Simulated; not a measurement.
Bonds to the group Y in cubic cage (HSiO1.5)7(YSiO1.5). All species are isolated molecules in the gas phase. Each species was relaxed from one start; no search for lower structures was made at this level. Strings in code marks are SMILES.

These are PBE-D3(BJ)/def2-SVP values and carry that method's errors.

| species | HOMO (eV) | dipole moment (D) | HOMO–LUMO gap (eV) |
|---|---|---|---|
| Y = methyl (cubic cage (HSiO1.5)7(methylSiO1.5)) | (withheld) | 1.25 | 6.83 |
| Y = tert-butyl | -6.89 | 1.05 | 6.59 |
| Y = vinyl (cubic cage (HSiO1.5)7(vinylSiO1.5)) | -7.02 | (withheld) | 5.38 |
| Y = phenyl (cubic cage (HSiO1.5)7(phenylSiO1.5)) | -6.46 | 1.39 | (withheld) |

Task: Some entries are withheld; supply them.

Result: 
- Y = methyl (cubic cage (HSiO1.5)7(methylSiO1.5)), HOMO (eV): -7.09
- Y = vinyl (cubic cage (HSiO1.5)7(vinylSiO1.5)), dipole moment (D): 1.12
- Y = phenyl (cubic cage (HSiO1.5)7(phenylSiO1.5)), HOMO–LUMO gap (eV): 4.77
